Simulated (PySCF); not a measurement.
Ga(F)(Cl)2(OH2) (Cl₂FGaH₂O), SMILES O.[F][Ga]([Cl])[Cl] (of its parts, which are bonded in the computed structure), neutral, multiplicity 1. Coordinates come from a PBE-D3(BJ)/def2-SVP optimisation. The structure was generated by enumeration; whether it is a known compound was not checked.

These are PBE-D3(BJ)/def2-SVP in PySCF values and carry that method's errors.

Harmonic wavenumbers (cm⁻¹): 90, 107, 118, 161, 176, 290, 336, 375, 441, 595, 637, 695, 1560, 3580, 3682. Rotational constants (GHz): 2.374, 1.573, 1.263; symmetry number 1.

### Question
Work out the zero-point energy and the ideal-gas rigid-rotor harmonic-oscillator thermochemistry at 298.15 K and 1 atm.

### Answer
ZPE = ½ Σ hcν = ½ × 12843 cm⁻¹ = 18.36 kcal/mol. H − E(el) = 24.02 kcal/mol. Entropy in cal/(mol K): translation 41.43, rotation 28.61, vibration 20.78, total 90.83. G − E(el) = -3.06 kcal/mol. Cp = 26.64 cal/(mol K). Modes under 150 cm⁻¹ make the vibrational entropy uncertain.
